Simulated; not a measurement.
`B/C=C/B` and `B/C=C/C` differ in one atom or group.

PBE0-D4/def2-TZVP geometries, multiplicity 1.

```csv
property,`B/C=C/B`
LUMO energy (ωB97M-V/def2-TZVPP) / eV,-1.09
HOMO energy (ωB97M-V/def2-TZVPP) / eV,-10.75
HOMO energy (B3LYP/def2-TZVPP) / eV,-8.35
size of the dipole moment (ωB97M-V/def2-TZVPP) / D,0.12
size of the dipole moment (B3LYP/def2-TZVPP) / D,0.13
"ideal-gas entropy at 298 K and 1 bar (rigid rotor, harmonic PBE0-D4/def2-TZVP) / J/(mol·K)",302
```

(1) Give the same properties after the change, and the shifts. (Estimate.)

Results:

(1) The calculation gave: 
```json
{"property": "LUMO energy (ωB97M-V/def2-TZVPP) / eV", "`B/C=C/C`": "0.21", "shift": "1.30"}
{"property": "HOMO energy (ωB97M-V/def2-TZVPP) / eV", "`B/C=C/C`": "-10.17", "shift": "0.58"}
{"property": "HOMO energy (B3LYP/def2-TZVPP) / eV", "`B/C=C/C`": "-7.76", "shift": "0.59"}
{"property": "size of the dipole moment (ωB97M-V/def2-TZVPP) / D", "`B/C=C/C`": "2.09", "shift": "1.97"}
{"property": "size of the dipole moment (B3LYP/def2-TZVPP) / D", "`B/C=C/C`": "2.18", "shift": "2.05"}
{"property": "ideal-gas entropy at 298 K and 1 bar (rigid rotor, harmonic PBE0-D4/def2-TZVP) / J/(mol·K)", "`B/C=C/C`": "298", "shift": "-4"}
```

With PBE0 the HOMO rises by 0.59 eV and the LUMO rises by 1.32 eV, so the gap widens by about 0.73 eV. PBE moves the HOMO by 0.54 eV and ωB97M-V by 0.58 eV. The zero-point energy changes by 46.4 kJ/mol with +3 modes. Dipoles are sizes alone; their direction can turn.

B3LYP here is the variant with VWN-RPA as its local correlation; programs differ in this.

Positive LUMOs are unbound, so they and the gaps depend on the basis.

Wall-clock times of runs on species here (10 to 11 atoms): PBE0-D4/def2-TZVPP single point (2 runs), 2.4 to 2.6 s each; B97M-V/def2-TZVPP single point (2 runs), 9 to 9.5 s each; wB97M-V/def2-TZVPP single point (2 runs), 10 to 11 s each; PBE0-D4/def2-TZVP relaxation (2 runs), 38 to 61 s each; PBE0-D4/def2-TZVP vibrational analysis (2 runs), 1.9 to 2 min each. They ran on 2 threads of Arm Neoverse V1 or Arm Neoverse V2. The hosts were shared, and the program was a development build.
